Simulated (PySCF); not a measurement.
The vertical singlet excitations below were computed for one of the candidates. Computed with TDDFT CAM-B3LYP/def2-SVPD, vertical, gas phase, core orbitals frozen in the response in PySCF 2.14.0, density-fitted response routines. Geometries: PBE0-D3(BJ)/def2-SVP, one conformer each.

```
state  λ (nm)       f
   S1   277.8   0.567
   S2   235.0  0.0003
   S3   226.6  0.0003
   S4   216.7  0.0014
   S5   214.9  0.0063
   S6   201.9   0.084
   S7   197.3  0.0010
   S8   193.0   0.061
   S9   192.4  0.0086
  S10   187.9   0.020
```

Orbital energies (eV): HOMO-3 -9.56, HOMO-2 -9.41, HOMO-1 -9.07, HOMO -7.35, LUMO -0.40, LUMO+1 0.90, LUMO+2 0.97.

**Question.** Which structure fits? All have the formula C8H10N2Si.
A. `C#Cc1cn([SiH2]C2CC2)cn1`
B. `[SiH3]n1c(cnc1)C(=C)CC#C`
C. `C=C(C)C#Cc1nccn1[SiH3]`
D. `N#CC1([SiH2]n2cccc2)CC1`

**Answer.** C. Its S1, at 4.46 eV, is the lowest among the candidates; the nearest of the others has S1 at 5.05 eV. S1 is HOMO→LUMO (92%). Löwdin shares by element: HOMO carbon 54% or more (atoms not listed hold the other 46%); LUMO carbon 56% or more (atoms not listed hold the other 44%). At the same level the other candidates give, for their lowest levels:
- `N#CC1([SiH2]n2cccc2)CC1`: 209 nm (f 0.004); 203 nm (f 0.049); 196 nm (f 0.033); 188 nm (f 0.055); 186 nm (f 0.038); T1 4.11 eV; HOMO -7.63, LUMO 0.90 eV
- `C#CCC(=C)c1cncn1[SiH3]`: 246 nm (f 0.288); 208 nm (f 0.009); 204 nm (f 0.001); 198 nm (f 0.034); 196 nm (f 0.005); T1 3.29 eV; HOMO -7.62, LUMO 0.10 eV
- `C#Cc1cn([SiH2]C2CC2)cn1`: 222 nm (f 0.290); 211 nm (f 0.000); 205 nm (f 0.017); 204 nm (f 0.043); 201 nm (f 0.002); T1 3.79 eV; HOMO -7.60, LUMO 0.81 eV
Triplets come from the Tamm–Dancoff approximation.

Run times: 4 timed runs behind this (TDDFT CAM-B3LYP/def2-SVPD; inputs of 21 atoms) took 2 to 5.1 min of wall time each, on one thread of Arm Neoverse N1 or Arm Neoverse V2. The hosts were shared with other jobs.
